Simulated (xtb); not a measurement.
Species: [Zr(F)4] (charge 0, multiplicity 1).

Q: Give a relaxed geometry from xtb with GFN2-xTB.

A: The relaxation ends at a tetrahedral minimum (no imaginary frequencies).
Cartesian coordinates (Å) in one orientation:
```xyz
5

Zr     0.000     0.000     0.000
F      0.922     0.000    -1.595
F     -1.238    -1.365    -0.006
F     -0.865     1.613     0.209
F      1.181    -0.248     1.392
```
